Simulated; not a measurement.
Correlation energies from several functionals, in hartree. Species: Be [He] 2s2; Rf2+ [Rn] 5f14 7s2; Ir4+ [Xe] 4f14 5d5; Am+ [Rn] 5f7 7s1. All-electron calculation, non-relativistic Kohn-Sham, r2SCAN, spin-polarised, spherical densities, point nucleus; meta-GGA in the generalised Kohn-Sham scheme. Program: a radial shooting solver on a logarithmic mesh with Libxc functionals. Every spin shell is full or empty, so the densities are truly spherical. Functionals are evaluated on that one density, not self-consistently.

functional,Be,Rf2+,Ir4+,Am+
PW92,-0.22430,-11.119,-7.7169,-9.9789
VWN5,-0.22504,-11.162,-7.7494,-10.019
PZ,-0.22402,-11.134,-7.7164,-9.9823
Wigner,-0.18361,-5.5503,-3.8769,-4.9836
Chachiyo,-0.21911,-11.010,-7.6289,-9.8681
PBE,-0.085823,-6.6952,-4.5071,-5.9513
PBEsol,-0.10472,-7.4496,-5.0466,-6.6392
P86,-0.093620,-7.4956,-5.0595,-6.6725
AM05,-0.19653,-10.537,-7.2733,-9.4386
OP (B88),-0.099813,-5.6227,-3.9054,-5.0431
revTPSS,-0.092748,-6.7401,-4.5382,-5.9920
r2SCAN,-0.083186,-6.7666,-4.5433,-6.0201
B95,-0.092969,-8.3973,-5.6047,-7.4316

Time and hardware: 4 timed runs behind this took 0.17 to 0.55 s of wall time each, on one thread (processor not recorded).
